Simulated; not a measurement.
Question: Coherent X-ray form factor from a spherical all-electron density. Calculated with a radial shooting solver on a logarithmic mesh with Libxc functionals: scalar-relativistic Kohn-Sham, r2SCAN, spin-polarised, spherical densities, finite nucleus; meta-GGA in the generalised Kohn-Sham scheme; Fermi nuclear charge, rms radius of each element as measured or else 0.836 A^(1/3) + 0.57 fm.

sin(theta)/lambda (1/angstrom)  f0 (electrons)
0.05                                    95.453
0.1                                     93.858
0.15                                    91.344
0.2                                     88.102
0.25                                    84.354
0.3                                     80.326
0.4                                     72.192
0.5                                     64.779
0.6                                     58.482
0.8                                     48.865
1                                       41.893
1.25                                    35.375
1.5                                     30.320
2                                       22.515

The species is in the configuration that NIST lists as its ground one. Which atom or ion scatters so?

Answer: The seaborgium ion Sg10+, [Rn] 5f10. Extrapolating in s^2 from the first two rows gives f0(0) = 96.0, near the electron count 96; among species with that count, the fall with angle is slower the higher Z, and the table is that of Z = 106; from so few rows the species is fixed only to a neighbour or two.

Time and hardware: the run behind this took 0.33 s on one thread (processor not recorded).
